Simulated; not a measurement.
Reactions of Ga2GeH6, SMILES `[GaH2][GaH][GeH3]`.

Gas-phase electronic energies from the program, PBE0-D4/def2-TZVP geometries. CCSD(T)/CBS adds triple-zeta CCSD(T) − MP2 to the extrapolated MP2 energy (def2 sets, frozen cores). This one scheme is used for every species, atoms too. For atomizations the MP2-based limit and the directly extrapolated one differ by several kJ/mol either way, and by 10 to 25 for some Ge, Se and Sn compounds, so smaller differences from it don't rank the levels. Functionals use def2-TZVPP. No spin–orbit coupling; open shells (•) take unrestricted orbitals. Spin–orbit coupling would lower the free atoms: clearly for Ga, Ge. For Ga, Ge outer-core shells are correlated without core-valence functions, so the limit isn't a true one: a few kJ/mol of doubt a bond, and 10 to 20 or more in all where bonds break to atoms. Scalar relativity is left out up to krypton. One conformer a species, not always the lowest. Close contacts that the SMILES don't draw, and that count in the energies: Ga···O 2.10 Å in `[OH][GeH2][S][GaH2]`.

| reaction | HF/CBS(def2) (kJ/mol) | r2SCAN-D4 (kJ/mol) | B97M-V (kJ/mol) | CCSD(T)/CBS(def2) (kJ/mol) |
| --- | --- | --- | --- | --- |
| `[GaH2][GaH][GeH3]` + `[SiH3]N[SiH3]` → `[SiH3][N]([SiH3])[GaH2]` + `[GaH2][GeH3]` | -16 | -17 | -25 | -22 |
| `[GaH2][GaH][GeH3]` + H₂O → `[OH][GaH][GeH3]` + `[GaH3]` | -38 | -28 | -39 | -20 |
| `[GaH2][GaH][GeH3]` + H₂S → `[SH][GaH2]` + `[GaH2][GeH3]` | -69 | -61 | -70 | -57 |
| `[GaH2][GaH][GeH3]` + `C=C(O)F` → `[F][GaH][GaH2]` + `C=[C](O)[GeH3]` | -90 | -78 | -84 | -94 |
| `[GaH2][GaH][GeH3]` → `[GaH2][GaH2]` + `[GeH2]` | 176 | 229 | 209 | 216 |
| `[GaH2][GaH][GeH3]` + silanol → `[SiH3][O][GaH2]` + `[GaH2][GeH3]` | -60 | -40 | -52 | -38 |
| `[GaH2][GaH][GeH3]` + HCl → `[Cl][GaH][GeH3]` + `[GaH3]` | -112 | -89 | -101 | -83 |
| `[GaH2][GaH][GeH3]` + `[OH][GeH2][SH]` → `[OH][GeH2][S][GaH2]` + `[GaH2][GeH3]` | -90 | -91 | -101 | -91 |
| `[GaH2][GaH][GeH3]` + `C[SiH2]N` → `C[SiH2][NH][GeH3]` + `[GaH2][GaH2]` | 20 | 40 | 25 | 36 |
| `[GaH2][GaH][GeH3]` → 2 Ga• + Ge• + 6 H• | 1498 | 2053 | 2078 | 2057 |

Largest T1 diagnostic: 0.014, for `[F][GaH][GaH2]`.

Wall-clock times of runs on species here (2 to 13 atoms): PBE0-D4/def2-TZVPP single point (22 runs), 0.2 to 4.7 s each; B97M-V/def2-TZVPP single point (22 runs), 0.55 to 12 s each; PBE0-D4/def2-TZVP relaxation (22 runs), 0.6 to 73 s each; PBE0-D4/def2-TZVP vibrational analysis (22 runs), 0.8 s to 2.9 min each. They ran on 2 to 4 threads of various AMD EPYC, Arm Neoverse and Intel Xeon processors (where recorded). Some hosts were shared, and the program was a development build.
